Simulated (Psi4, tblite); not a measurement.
Interaction energy of CHF3 ··· C4H4S (SMILES FC(F)F and c1ccsc1). Monomers: optimised at B3LYP-D3(BJ) (def2-TZVP), held rigid. Orientation: lowest of the rigid-body minima from ten starts at GFN2-xTB. R is the distance of the centres of mass, along which the second monomer moves. The table gives interaction energies.

| R / Å | A | B |
|---|---|---|
| 3.12 | 8.19 | 2.27 |
| 3.30 | 2.35 | -1.02 |
| 3.51 | -0.91 | -2.43 |
| 3.71 | -2.15 | -2.70 |
| 3.95 | -2.52 | -2.50 |
| 4.07 | -2.48 | -2.33 |
| 4.42 | -2.08 | -1.78 |
| 4.70 | -1.71 | -1.39 |
| 5.25 | -1.12 | -0.84 |
| 5.90 | -0.69 | -0.46 |
| 6.94 | -0.36 | -0.19 |
| 8.24 | -0.18 | -0.07 |

Energies in kcal/mol.

Q: Match the curves with the methods GFN2-xTB in tblite; SAPT0/jun-cc-pVDZ, frozen core (Psi4).

A: A is SAPT0/jun-cc-pVDZ; B is GFN2-xTB.
